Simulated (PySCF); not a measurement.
PySCF input file for C2H6Cl2Si, SMILES Cl[Si](Cl)(C)C, M06-2X/def2-TZVP. Geometry optimised at TPSSh-D3(BJ)/def2-SVP. The isomer is the one that the SMILES or the coordinates give; other isomers of the formula were not compared.

```python
import numpy as np
from pyscf import gto, scf, dft, lo
from pyscf.data import radii
from pyscf.prop.polarizability import rks as pol

mol = gto.M(
    atom='''
    C    -0.00000001    1.56806809    1.34631319
    Si    0.00000000    0.00000000    0.33752812
    C     0.00000000   -1.56806808    1.34631321
    Cl    1.68073173   -0.00000000   -0.88857481
    Cl   -1.68073173   -0.00000001   -0.88857481
    H    -0.89515173    1.61051301    1.98772241
    H    -0.00000001    2.45150714    0.68975092
    H     0.89515171    1.61051302    1.98772242
    H     0.00000001   -2.45150712    0.68975095
    H    -0.89515172   -1.61051300    1.98772243
    H     0.89515173   -1.61051299    1.98772244
    ''',
    basis='def2-TZVP',
    charge=0,
    spin=0,
    symmetry=True,
    max_memory=1600,
    verbose=4,
)
mf = dft.RKS(mol, xc='m06-2x').density_fit(auxbasis='def2-universal-jkfit')
mf.grids.level = 4
mf.conv_tol = 1e-10
mf.max_cycle = 100
mf.kernel()
mf.analyze()

# [left out here: the lines that compute and print the populations, bond orders and multipoles]
```

It prints:

```
PySCF version 2.14.0

[INPUT] verbose = 4
[INPUT] num. atoms = 11
[INPUT] num. electrons = 66
[INPUT] charge = 0
[INPUT] spin (= nelec alpha-beta = 2S) = 0
[INPUT] symmetry True subgroup None
[INPUT] Mole.unit = angstrom
[INPUT] Symbol           X                Y                Z      unit          X                Y                Z       unit  Magmom
[INPUT]  1 C     -0.000000010000   1.568068090000   1.346313190000 AA   -0.000000018897   2.963219234770   2.544163206990 Bohr   0.0
[INPUT]  2 Si     0.000000000000   0.000000000000   0.337528120000 AA    0.000000000000   0.000000000000   0.637835706139 Bohr   0.0
[INPUT]  3 C      0.000000000000  -1.568068080000   1.346313210000 AA    0.000000000000  -2.963219215873   2.544163244784 Bohr   0.0
[INPUT]  4 Cl     1.680731730000   0.000000000000  -0.888574810000 AA    3.176122658566   0.000000000000  -1.679163032087 Bohr   0.0
[INPUT]  5 Cl    -1.680731730000  -0.000000010000  -0.888574810000 AA   -3.176122658566  -0.000000018897  -1.679163032087 Bohr   0.0
[INPUT]  6 H     -0.895151730000   1.610513010000   1.987722410000 AA   -1.691591609631   3.043428508949   3.756250966560 Bohr   0.0
[INPUT]  7 H     -0.000000010000   2.451507140000   0.689750920000 AA   -0.000000018897   4.632677087016   1.303440332967 Bohr   0.0
[INPUT]  8 H      0.895151710000   1.610513020000   1.987722420000 AA    1.691591571836   3.043428527846   3.756250985458 Bohr   0.0
[INPUT]  9 H      0.000000010000  -2.451507120000   0.689750950000 AA    0.000000018897  -4.632677049221   1.303440389659 Bohr   0.0
[INPUT] 10 H     -0.895151720000  -1.610513000000   1.987722430000 AA   -1.691591590733  -3.043428490052   3.756251004355 Bohr   0.0
[INPUT] 11 H      0.895151730000  -1.610512990000   1.987722440000 AA    1.691591609631  -3.043428471154   3.756251023252 Bohr   0.0

nuclear repulsion = 361.158219412851
point group symmetry = C2v
symmetry origin: [-2.00425503e-09 -1.43161068e-09  3.14954344e-09]
symmetry axis x: [ 1.00000000e+00  2.36956373e-09 -2.56170700e-09]
symmetry axis y: [ 2.36956373e-09 -1.00000000e+00 -6.60318647e-11]
symmetry axis z: [ 2.56170700e-09 -6.60321214e-11  1.00000000e+00]
num. orbitals of irrep A1 = 73
num. orbitals of irrep A2 = 32
num. orbitals of irrep B1 = 51
num. orbitals of irrep B2 = 53
number of shells = 85
number of NR pGTOs = 329
number of NR cGTOs = 209
basis = def2-TZVP
ecp = {}


[settings echo left out]
init E= -1290.13258121613
HOMO (B2) = -0.345055097252899  LUMO (A1) = -0.00311069858620172  gap/eV = 9.30478
cycle= 1 E= -1289.7854779874  delta_E= 0.347  |g|= 0.421  |ddm|= 2.37
HOMO (B2) = -0.346027163081532  LUMO (A1) = 0.0489612309044451  gap/eV = 10.74818
cycle= 2 E= -1289.80137885091  delta_E= -0.0159  |g|= 0.367  |ddm|= 0.619
HOMO (B2) = -0.358287395521263  LUMO (A1) = 0.0536174267531234  gap/eV = 11.20850
cycle= 3 E= -1289.83246694074  delta_E= -0.0311  |g|= 0.0386  |ddm|=  0.3
HOMO (B2) = -0.365380776283828  LUMO (A1) = 0.0526478376439806  gap/eV = 11.37514
cycle= 4 E= -1289.83279036096  delta_E= -0.000323  |g|= 0.0176  |ddm|= 0.0411
HOMO (B2) = -0.362638839577023  LUMO (A1) = 0.054050765510886  gap/eV = 11.33870
cycle= 5 E= -1289.83287096157  delta_E= -8.06e-05  |g|= 0.00393  |ddm|= 0.0183
HOMO (B2) = -0.3628901976431  LUMO (A1) = 0.0538799789343679  gap/eV = 11.34089
cycle= 6 E= -1289.83287516257  delta_E= -4.2e-06  |g|= 0.00141  |ddm|= 0.00428
HOMO (B2) = -0.362938247236309  LUMO (A1) = 0.0539075367945688  gap/eV = 11.34295
cycle= 7 E= -1289.8328756392  delta_E= -4.77e-07  |g|= 0.000213  |ddm|= 0.00132
HOMO (B2) = -0.362947368400071  LUMO (A1) = 0.0539037209701067  gap/eV = 11.34310
cycle= 8 E= -1289.8328756547  delta_E= -1.55e-08  |g|= 3.69e-05  |ddm|= 0.000342
HOMO (B2) = -0.362946570343164  LUMO (A1) = 0.0539050054783404  gap/eV = 11.34311
cycle= 9 E= -1289.83287565519  delta_E= -4.82e-10  |g|= 1.26e-05  |ddm|= 5.08e-05
HOMO (B2) = -0.3629476796833  LUMO (A1) = 0.0539047215385875  gap/eV = 11.34313
cycle= 10 E= -1289.83287565524  delta_E= -5.05e-11  |g|= 2.75e-06  |ddm|= 1.7e-05
HOMO (B2) = -0.362947633476326  LUMO (A1) = 0.0539047982895087  gap/eV = 11.34313
Extra cycle  E= -1289.83287565524  delta_E= -4.55e-12  |g|= 1.71e-06  |ddm|= 4.34e-06
converged SCF energy = -1289.83287565524
**** SCF Summaries ****
Total Energy =                       -1289.832875655240059
Nuclear Repulsion Energy =             361.158219412850542
One-electron Energy =                -2498.537457111018739
Two-electron Energy =                  847.546362042928081
Two-electron Coulomb Energy =          938.106091476551683
DFT Exchange-Correlation Energy =      -90.559729433623559
HOMO-LUMO gap [eV] =                    11.343132434155830
Wave-function symmetry = A1
occupancy for each irrep:     A1   A2   B1   B2
                              14    3    9    7
**** MO energy ****
MO #1 (A1 #1), energy= -102.632472982078 occ= 2
MO #2 (B1 #1), energy= -102.632471112951 occ= 2
MO #3 (A1 #2), energy= -67.0777155827009 occ= 2
[...]
pop of  1 Si 2s           1.99970
pop of  1 Si 3s           0.96326
pop of  1 Si 4s           0.00583
pop of  1 Si 5s           0.00025
pop of  1 Si 2px          1.99992
pop of  1 Si 2py          1.99994
pop of  1 Si 2pz          1.99993
pop of  1 Si 3px          0.54723
pop of  1 Si 3py          0.74064
pop of  1 Si 3pz          0.61245
pop of  1 Si 4px          0.01208
pop of  1 Si 4py          0.00707
pop of  1 Si 4pz          0.01025
pop of  1 Si 5px          0.00047
pop of  1 Si 5py          0.00123
pop of  1 Si 5pz          0.00091
pop of  1 Si 6px          0.00001
pop of  1 Si 6py          0.00009
pop of  1 Si 6pz          0.00004
pop of  1 Si 3dxy         0.00829
pop of  1 Si 3dyz         0.01048
pop of  1 Si 3dz^2        0.00896
pop of  1 Si 3dxz         0.01178
pop of  1 Si 3dx2-y2      0.01135
pop of  1 Si 4dxy         0.00105
pop of  1 Si 4dyz         0.00216
pop of  1 Si 4dz^2        0.00100
pop of  1 Si 4dxz         0.00366
pop of  1 Si 4dx2-y2      0.00308
pop of  1 Si 4f-3         0.00047
pop of  1 Si 4f-2         0.00123
pop of  1 Si 4f-1         0.00036
pop of  1 Si 4f+0         0.00023
pop of  1 Si 4f+1         0.00113
pop of  1 Si 4f+2         0.00256
pop of  1 Si 4f+3         0.00050
pop of  2 C 1s            1.99995
pop of  2 C 2s            1.08018
pop of  2 C 3s            0.00151
pop of  2 C 4s            0.00266
pop of  2 C 5s            0.00017
pop of  2 C 2px           1.13795
pop of  2 C 2py           1.20379
pop of  2 C 2pz           1.16524
pop of  2 C 3px           0.00205
pop of  2 C 3py           0.00185
pop of  2 C 3pz           0.00177
pop of  2 C 4px           0.00038
pop of  2 C 4py           0.00061
pop of  2 C 4pz           0.00050
pop of  2 C 3dxy          0.00051
pop of  2 C 3dyz          0.00149
pop of  2 C 3dz^2         0.00040
pop of  2 C 3dxz          0.00119
pop of  2 C 3dx2-y2       0.00152
pop of  2 C 4dxy          0.00033
pop of  2 C 4dyz          0.00026
pop of  2 C 4dz^2         0.00023
pop of  2 C 4dxz          0.00038
pop of  2 C 4dx2-y2       0.00033
pop of  2 C 4f-3          0.00009
pop of  2 C 4f-2          0.00004
pop of  2 C 4f-1          0.00004
pop of  2 C 4f+0          0.00006
pop of  2 C 4f+1          0.00003
pop of  2 C 4f+2          0.00192
pop of  2 C 4f+3          0.00002
pop of  3 Cl 1s           1.99999
pop of  3 Cl 2s           1.99975
pop of  3 Cl 3s           1.86001
pop of  3 Cl 4s           0.00140
pop of  3 Cl 5s           0.00023
pop of  3 Cl 2px          1.99997
pop of  3 Cl 2py          1.99998
pop of  3 Cl 2pz          1.99998
pop of  3 Cl 3px          1.68360
pop of  3 Cl 3py          1.93879
pop of  3 Cl 3pz          1.80766
pop of  3 Cl 4px          0.00165
pop of  3 Cl 4py          0.00201
pop of  3 Cl 4pz          0.00156
pop of  3 Cl 5px          0.00032
pop of  3 Cl 5py          0.00007
pop of  3 Cl 5pz          0.00020
pop of  3 Cl 6px          0.00014
pop of  3 Cl 6py          0.00012
pop of  3 Cl 6pz          0.00011
pop of  3 Cl 3dxy         0.00201
pop of  3 Cl 3dyz         0.00126
pop of  3 Cl 3dz^2        0.00259
pop of  3 Cl 3dxz         0.00887
pop of  3 Cl 3dx2-y2      0.00480
pop of  3 Cl 4dxy         0.00028
pop of  3 Cl 4dyz         0.00012
pop of  3 Cl 4dz^2        0.00033
pop of  3 Cl 4dxz         0.00032
pop of  3 Cl 4dx2-y2      0.00020
pop of  3 Cl 4f-3         0.00014
pop of  3 Cl 4f-2         0.00019
pop of  3 Cl 4f-1         0.00002
pop of  3 Cl 4f+0         0.00020
pop of  3 Cl 4f+1         0.00039
pop of  3 Cl 4f+2         0.00057
pop of  3 Cl 4f+3         0.00024
pop of  4 Cl 1s           1.99999
pop of  4 Cl 2s           1.99975
pop of  4 Cl 3s           1.86001
pop of  4 Cl 4s           0.00140
pop of  4 Cl 5s           0.00023
pop of  4 Cl 2px          1.99997
pop of  4 Cl 2py          1.99998
pop of  4 Cl 2pz          1.99998
pop of  4 Cl 3px          1.68360
pop of  4 Cl 3py          1.93879
pop of  4 Cl 3pz          1.80766
pop of  4 Cl 4px          0.00165
pop of  4 Cl 4py          0.00201
pop of  4 Cl 4pz          0.00156
pop of  4 Cl 5px          0.00032
pop of  4 Cl 5py          0.00007
pop of  4 Cl 5pz          0.00020
pop of  4 Cl 6px          0.00014
pop of  4 Cl 6py          0.00012
pop of  4 Cl 6pz          0.00011
pop of  4 Cl 3dxy         0.00201
pop of  4 Cl 3dyz         0.00126
pop of  4 Cl 3dz^2        0.00259
pop of  4 Cl 3dxz         0.00887
pop of  4 Cl 3dx2-y2      0.00480
pop of  4 Cl 4dxy         0.00028
pop of  4 Cl 4dyz         0.00012
pop of  4 Cl 4dz^2        0.00033
pop of  4 Cl 4dxz         0.00032
pop of  4 Cl 4dx2-y2      0.00020
pop of  4 Cl 4f-3         0.00014
pop of  4 Cl 4f-2         0.00019
pop of  4 Cl 4f-1         0.00002
pop of  4 Cl 4f+0         0.00020
pop of  4 Cl 4f+1         0.00039
pop of  4 Cl 4f+2         0.00057
pop of  4 Cl 4f+3         0.00024
pop of  5 H 1s            0.85772
pop of  5 H 2s            0.00362
pop of  5 H 3s            0.00231
pop of  5 H 2px           0.00042
pop of  5 H 2py           0.00007
pop of  5 H 2pz           0.00025
pop of  6 H 1s            0.85148
pop of  6 H 2s            0.00427
pop of  6 H 3s            0.00246
pop of  6 H 2px           0.00000
pop of  6 H 2py           0.00048
pop of  6 H 2pz           0.00020
pop of  7 H 1s            0.85772
pop of  7 H 2s            0.00362
pop of  7 H 3s            0.00231
pop of  7 H 2px           0.00042
pop of  7 H 2py           0.00007
pop of  7 H 2pz           0.00025
pop of  8 H 1s            0.85148
pop of  8 H 2s            0.00427
pop of  8 H 3s            0.00246
pop of  8 H 2px           0.00000
pop of  8 H 2py           0.00048
pop of  8 H 2pz           0.00020
pop of  9 H 1s            0.85772
pop of  9 H 2s            0.00362
pop of  9 H 3s            0.00231
pop of  9 H 2px           0.00042
pop of  9 H 2py           0.00007
pop of  9 H 2pz           0.00025
pop of  10 H 1s           0.85772
pop of  10 H 2s           0.00362
pop of  10 H 3s           0.00231
pop of  10 H 2px          0.00042
pop of  10 H 2py          0.00007
pop of  10 H 2pz          0.00025
 [note: PySCF takes these on meta-Lowdin orbitals]
 ** Mulliken atomic charges  **
charge of    0C =     -0.60747
charge of    1Si =      1.03044
charge of    2C =     -0.60747
charge of    3Cl =     -0.32008
charge of    4Cl =     -0.32008
charge of    5H =      0.13561
charge of    6H =      0.14112
charge of    7H =      0.13561
charge of    8H =      0.14112
charge of    9H =      0.13561
charge of   10H =      0.13561
Dipole moment(X, Y, Z, Debye):  0.00000,  0.00000,  2.49788
Mulliken charges [-0.548   0.5772 -0.548  -0.2378 -0.2378  0.1629  0.1715  0.1629  0.1715
  0.1629  0.1629] spin [0. 0. 0. 0. 0. 0. 0. 0. 0. 0. 0.]
lowdin charges [-0.4519 -0.3581 -0.4519  0.2147  0.2147  0.138   0.1404  0.138   0.1404
  0.138   0.138 ] spin [0. 0. 0. 0. 0. 0. 0. 0. 0. 0. 0.]
meta_lowdin charges [-0.6075  1.0304 -0.6075 -0.3201 -0.3201  0.1356  0.1411  0.1356  0.1411
  0.1356  0.1356] spin [0. 0. 0. 0. 0. 0. 0. 0. 0. 0. 0.]
IAO charges [-0.7429  1.1684 -0.7429 -0.3391 -0.3391  0.1637  0.1703  0.1637  0.1703
  0.1637  0.1637] spin [0. 0. 0. 0. 0. 0. 0. 0. 0. 0. 0.]
bond order C1-Si2: Mayer 1.007, Wiberg (Lowdin) 1.217
bond order Si2-C3: Mayer 1.007, Wiberg (Lowdin) 1.217
bond order Si2-Cl4: Mayer 1.163, Wiberg (Lowdin) 1.747
bond order Si2-Cl5: Mayer 1.163, Wiberg (Lowdin) 1.747
bond order C1-H6: Mayer 0.934, Wiberg (Lowdin) 0.894
bond order C1-H7: Mayer 0.940, Wiberg (Lowdin) 0.894
bond order C1-H8: Mayer 0.934, Wiberg (Lowdin) 0.894
bond order C3-H9: Mayer 0.940, Wiberg (Lowdin) 0.894
bond order C3-H10: Mayer 0.934, Wiberg (Lowdin) 0.894
bond order C3-H11: Mayer 0.934, Wiberg (Lowdin) 0.894
dipole / D [0.     0.     2.4979] traceless quadrupole (Buckingham) / D A [[-4.5601 -0.      0.    ]
 [-0.      3.0544  0.    ]
 [ 0.      0.      1.5057]]
ESP charges [-0.754   0.5997 -0.754  -0.1901 -0.1901  0.2214  0.2015  0.2214  0.2015
  0.2214  0.2214]
Isotropic polarizability 71.2103326798
Polarizability anisotropy 5.72982043186
```

Self-consistency was reached.

Cost: around 5 core-minutes (rough).
